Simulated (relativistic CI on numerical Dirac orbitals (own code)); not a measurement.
# Sensitivity of the levels of Sg¹²⁺ to α and to the nuclear radius

Method of calculation: Dirac-Coulomb-Breit CI, orbitals from a KLI potential per configuration, derivatives by finite differences, unscaled Slater integrals, QED left out (own radial code, finite nucleus).

CI space (outside the closed core [Xe] 4f14 5d10 6p6): 5f8 6s2, 5f10, 5f9 6s. Levels of other configurations are missing.

With x = (α/α₀)² − 1 an excitation energy changes as ω = ω₀ + qx; K = 2q/ω₀ is the relative enhancement. Terms are leading LS components, so labels can repeat. The field-shift factor is F = δν/δ⟨r²⟩ for the transition from the lowest level.

Lowest level 5f8 6s2 7F_6.

| Level | ω₀ (cm⁻¹) | q (cm⁻¹) | K | F (GHz/fm²) |
| --- | --- | --- | --- | --- |
| 5f8 6s2 5D_4 | 7091.0 | -5149 | -1.45 | -0.616 |
| 5f8 6s2 7F_5 | 18945.5 | 24780 | 2.62 | 11.7 |
| 5f8 6s2 7F_2 | 19032.9 | 1410 | 0.148 | 3.61 |
| 5f8 6s2 7F_3 | 24396.5 | 23940 | 1.96 | 12.3 |
| 5f8 6s2 7F_0 | 28626.6 | 16700 | 1.17 | 10.5 |
| 5f8 6s2 7F_6 | 30176.2 | 7531 | 0.499 | 7.53 |
| 5f8 6s2 7F_1 | 30620.0 | 27910 | 1.82 | 14.7 |
| 5f8 6s2 7F_4 | 39141.5 | 14420 | 0.737 | 11.4 |
| 5f8 6s2 5L_10 | 43291.7 | 15090 | 0.697 | 12.3 |
| 5f8 6s2 5H_7 | 44234.6 | 13280 | 0.6 | 11.8 |
| 5f8 6s2 5H_5 | 48174.8 | 18190 | 0.755 | 14.1 |
| 5f8 6s2 7F_4 | 48255.8 | 40770 | 1.69 | 22 |
| 5f8 6s2 3K_8 | 49468.3 | 15430 | 0.624 | 13.4 |

At this charge energies of transitions that change n are usually good to better than 1 %, and those within a shell (Δn = 0) to a few per cent. Terms inside the open d or f shell come out 10 to 20 % too wide with unscaled integrals. Levels and lines within the n = 5 or 6 shells can be off by up to 10 % or somewhat more, and those that change n by about 2 %, since core polarisation is missing.
